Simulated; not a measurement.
Li+, 2 electrons, occupied as [He].

All-electron calculation, Dirac Kohn-Sham, BLYP, spin-unpolarised, spherical densities, point nucleus. Program: a radial shooting solver on a logarithmic mesh with Libxc functionals.

Energy parts (eV):
| part | energy |
|---|---|
| total | -198.106 |
| kinetic | 197.035 |
| electron-nucleus | -438.567 |
| Hartree | 89.297 |
| exchange-correlation | -45.870 |

Orbitals (lengths in bohr, moments of r in powers of bohr; <r^-3> diverges for s and p1/2):
orbital  occ.  eigenvalue (eV)  <r^-3>   <r^2>   <r^4>
1s1/2       2         -60.7186       -  0.4602  0.5842

The highest occupied level is 1s1/2 at -60.719 eV. For comparison, the ionisation energy in NIST's Atomic Spectra Database is 75.640 eV (theoretical). In exact Kohn-Sham theory the highest level is minus the ionisation energy, but local and semilocal functionals leave it too shallow, through self-interaction and a potential that decays too fast; potentials with the right tail come closer. Summed over all electrons, <r^2> = 0.9205 bohr^2, which gives a Langevin (diamagnetic) susceptibility term of -0.729 x 10^-6 cm^3/mol.

The run behind this took 0.02 s of wall time on one thread (processor not recorded).
